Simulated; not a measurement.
All-electron atom: C III in [He] 2s2 (the NIST ground configuration). Calculated with a radial shooting solver on a logarithmic mesh with Libxc functionals: non-relativistic Kohn-Sham, LDA (Slater exchange, Perdew-Wang correlation), spin-polarised, spherical densities, point nucleus.

Unscreened Slater integrals over Kohn-Sham orbitals (eV). They are taken over the spin-up orbitals. Empty in this configuration: 2p.

| integral | value |
|---|---|
| F0(2s,2s) | 18.007 |
| F0(2s,1s) | 25.287 |
| G0(2s,1s) | 2.0605 |
| F0(2s,2p) | 18.340 |
| G1(2s,2p) | 11.217 |
| F0(1s,1s) | 94.332 |
| F0(1s,2p) | 26.256 |
| G1(1s,2p) | 3.2131 |
| F0(2p,2p) | 18.874 |
| F2(2p,2p) | 8.8420 |

Run time: the calculation behind this needed 0.07 s of wall time on one thread (processor not recorded).
